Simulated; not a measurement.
The numbers below are computed, except where a source is named.
Neutral radium, configuration [Rn] 7s2 (the NIST ground configuration).

Code: a radial shooting solver on a logarithmic mesh with Libxc functionals. Model: non-relativistic Kohn-Sham, r2SCAN, spin-polarised, spherical densities, point nucleus; meta-GGA in the generalised Kohn-Sham scheme; relativity is left out, which matters for an element this heavy.

Energy parts (eV):
| part | energy |
|---|---|
| total | -628550.59 |
| kinetic | 628417.52 |
| electron-nucleus | -1492013.66 |
| Hartree | 246089.75 |
| exchange-correlation | -11044.19 |

Orbitals (lengths in bohr, moments of r in powers of bohr):
[
 {"orbital": "1s", "occ.": "2", "eigenvalue (eV)": "-91657.58", "<r>": "0.01719", "<r^4>": "3.928e-07", "<r^2>": "0.0003949"},
 {"orbital": "2s", "occ.": "2", "eigenvalue (eV)": "-15758.73", "<r>": "0.07207", "<r^4>": "0.00006197", "<r^2>": "0.006085"},
 {"orbital": "2p", "occ.": "6", "eigenvalue (eV)": "-15213.42", "<r>": "0.06083", "<r^4>": "0.00003855", "<r^2>": "0.004476"},
 {"orbital": "3s", "occ.": "2", "eigenvalue (eV)": "-3905.502", "<r>": "0.1800", "<r^4>": "0.002023", "<r^2>": "0.03692"},
 {"orbital": "3p", "occ.": "6", "eigenvalue (eV)": "-3642.304", "<r>": "0.1710", "<r^4>": "0.001766", "<r^2>": "0.03379"},
 {"orbital": "3d", "occ.": "10", "eigenvalue (eV)": "-3151.545", "<r>": "0.1486", "<r^4>": "0.001143", "<r^2>": "0.02572"},
 {"orbital": "4s", "occ.": "2", "eigenvalue (eV)": "-954.2231", "<r>": "0.3873", "<r^4>": "0.04053", "<r^2>": "0.1687"},
 {"orbital": "4p", "occ.": "6", "eigenvalue (eV)": "-834.1965", "<r>": "0.3880", "<r^4>": "0.04233", "<r^2>": "0.1706"},
 {"orbital": "4d", "occ.": "10", "eigenvalue (eV)": "-611.7164", "<r>": "0.3872", "<r^4>": "0.04578", "<r^2>": "0.1723"},
 {"orbital": "4f", "occ.": "14", "eigenvalue (eV)": "-307.0453", "<r>": "0.3807", "<r^4>": "0.05253", "<r^2>": "0.1702"},
 {"orbital": "5s", "occ.": "2", "eigenvalue (eV)": "-198.9817", "<r>": "0.8214", "<r^4>": "0.7973", "<r^2>": "0.7529"},
 {"orbital": "5p", "occ.": "6", "eigenvalue (eV)": "-154.5296", "<r>": "0.8632", "<r^4>": "1.002", "<r^2>": "0.8353"},
 {"orbital": "5d", "occ.": "10", "eigenvalue (eV)": "-78.3827", "<r>": "0.9849", "<r^4>": "1.870", "<r^2>": "1.103"},
 {"orbital": "6s", "occ.": "2", "eigenvalue (eV)": "-29.4830", "<r>": "1.889", "<r^4>": "22.92", "<r^2>": "3.983"},
 {"orbital": "6p", "occ.": "6", "eigenvalue (eV)": "-17.8355", "<r>": "2.143", "<r^4>": "40.34", "<r^2>": "5.168"},
 {"orbital": "7s", "occ.": "2", "eigenvalue (eV)": "-3.0190", "<r>": "5.342", "<r^4>": "1510", "<r^2>": "31.92"}
]

The highest occupied level is 7s at -3.019 eV. Summed over all electrons, <r^2> = 126.4 bohr^2, which gives a Langevin (diamagnetic) susceptibility term of -100 x 10^-6 cm^3/mol. Virial ratio -V/T = 2.00021.

The run behind this took 0.38 s of wall time on one thread (processor not recorded).
